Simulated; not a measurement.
Values are calculated unless marked as measured or tabulated.
The rhodium ion Rh42+, configuration [He] 2s1.

Level of theory: scalar-relativistic Kohn-Sham, exchange-only LDA, spin-unpolarised, spherical densities, point nucleus; without spin polarisation the odd electron is poorly described (a radial shooting solver on a logarithmic mesh with Libxc functionals).

Energy parts (eV):
| part | energy |
|---|---|
| total | -62377.511 |
| kinetic | 65893.255 |
| electron-nucleus | -129685.676 |
| Hartree | 2192.697 |
| exchange | -777.788 |

Orbitals (lengths in bohr, moments of r in powers of bohr; r(90%) holds 90 % of the orbital's charge):
orbital	occ.	eigenvalue (eV)	<1/r>	r(90%)
1s	2	-26955.49	47.20	0.0582
2s	1	-6533.097	11.51	0.202

The highest occupied level is 2s at -6533.1 eV. For comparison, the ionisation energy in NIST's Atomic Spectra Database is 6623.3 eV (theoretical). In exact Kohn-Sham theory the highest level is minus the ionisation energy, but local and semilocal functionals leave it too shallow, through self-interaction and a potential that decays too fast; potentials with the right tail come closer.

Run time: the calculation behind this needed 0.02 s of wall time on one thread (processor not recorded).
